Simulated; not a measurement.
Reactions of `CC[O][AlH2]`.

Isolated molecules relaxed with PBE0-D4/def2-TZVP; ΔE leaves out vibrations. CCSD(T)/CBS is the MP2 limit (def2-TZVPP, def2-QZVPP) plus CCSD(T) − MP2 in def2-TZVPP, frozen cores. This one scheme is used for every species. Functionals use def2-TZVPP. Scalar relativity is left out up to krypton. Each species was taken in one conformer, which may not be the lowest.

```csv
reaction,CCSD(T)/CBS(def2) (kJ/mol)
`CC[O][AlH2]` + `C[SiH2]SS` → `C[SiH2]SSC` + `C[O][AlH2]`,8
`CC[O][AlH2]` + `NBO` → `OB[NH][AlH2]` + `CCO`,?
`CC[O][AlH2]` + `[SH][Zn][SH]` → `C[S][Zn][SH]` + `C[O][AlH2]`,40
`CC[O][AlH2]` + `c1ccccc1` → `CCc1ccccc1` + `[OH][AlH2]`,-58
```

(1) Fill in the missing values. (An estimate is asked.)

Largest T1 diagnostic: 0.014, for `[SH][Zn][SH]`.

Results:

(1) The program gave: `CC[O][AlH2]` + `NBO` → `OB[NH][AlH2]` + `CCO`: +52.2 kJ/mol.

Wall times of runs on species here: PBE0-D4/def2-TZVP vibrational analysis (10 runs), 22 s to 3.6 min each. They ran on 2 to 4 threads of various AMD EPYC and Arm Neoverse processors (where recorded), plus one NVIDIA H100 GPU for one of the runs. Some shared hosts and GPUs; development build.
